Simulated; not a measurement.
`CC(F)C=N` + `[OH][AlH2]` → `N=[CH][AlH][OH]` + `CCF`  (formal exchange of groups at a C–C bond)

Calculated with an electronic-structure code (gas phase, PBE0-D4/def2-TZVP geometries, no zero-point term in ΔE). CCSD(T)/CBS adds triple-zeta CCSD(T) − MP2 to the extrapolated MP2 energy (def2 sets, frozen cores). This one scheme is used for every species. Functionals use def2-TZVPP. B3LYP here is the variant with VWN-RPA as its local correlation; programs differ in this. One conformer a species, not always the lowest.

`CC(F)C=N`:

Z-matrix (Å, degrees):
```
C
C 1 1.511
H 1 1.091 2 110.3
H 1 1.092 2 110.2 3 119.7
H 1 1.092 2 110.2 3 -120.5
F 2 1.384 1 109.4 3 59.4
C 2 1.503 1 112.2 3 -179.0
H 2 1.098 1 110.3 3 -57.9
N 7 1.258 2 126.7 1 -119.6
H 7 1.095 2 114.5 1 60.0
H 9 1.023 7 109.9 2 -0.7
```

`[OH][AlH2]`:

Cartesian coordinates in Å:
```
O -0.425 -0.902 0.696
Al 0.034 0.481 -0.169
H -0.053 -1.768 0.541
H 1.138 0.368 -1.300
H -0.695 1.821 0.232
```

`N=[CH][AlH][OH]`:

Cartesian coordinates in Å:
```
N 1.321 1.064 0.964
C 0.065 1.083 0.743
Al -0.815 -0.301 -0.354
O 0.335 -1.420 -0.898
H 1.762 0.262 0.505
H -0.469 1.922 1.211
H -2.350 -0.428 -0.724
H 0.151 -2.181 -1.446
```

`CCF`:

Z-matrix (Å, degrees):
```
C
C 1 1.504
H 1 1.092 2 110.8
H 1 1.093 2 109.9 3 119.7
H 1 1.091 2 110.8 3 -120.6
F 2 1.386 1 110.1 3 60.3
H 2 1.094 1 111.6 3 179.4
H 2 1.094 1 111.6 3 -58.8
```

| level | ΔE (kcal/mol) |
| --- | --- |
| PBE-D4 | -0.6 |
| ωB97X-V | 0.5 |
| PBE | -0.9 |
| r2SCAN | 0.0 |
| B3LYP | -1.5 |
| SCS-MP2/def2-TZVPP | -0.4 |
| CCSD(T)/def2-TZVPP | -0.3 |
| HF/CBS(def2) | 0.1 |

(1) What does CCSD(T)/CBS give? (Estimate.)

Largest T1 diagnostic among the species: 0.013.

Results:

(1) Computed: -0.7 kcal/mol. The listed levels differ from it by 0.1, 1.2, -0.2, 0.7, -0.8, 0.3, 0.4, 0.8 kcal/mol.

CCSD(T)/CBS has its own doubt, a few kJ/mol and more with outer-core shells, so smaller differences from it don't rank the levels.

Wall-clock times of runs on species here (5 to 11 atoms): PBE-D4/def2-TZVPP single point (4 runs), 0.7 to 2.3 s each on 2 to 4 threads; wB97X-V/def2-TZVPP single point (4 runs), 2.2 to 7 s each on 2 to 4 threads; PBE0-D4/def2-TZVP relaxation (4 runs), 2.9 to 22 s each on 2 to 4 threads; PBE0-D4/def2-TZVP vibrational analysis (3 runs), 22 to 77 s each on 2 threads. They ran on Arm Neoverse V1 or Arm Neoverse V2 (where recorded). Some hosts were shared with other jobs. The program was a development build.
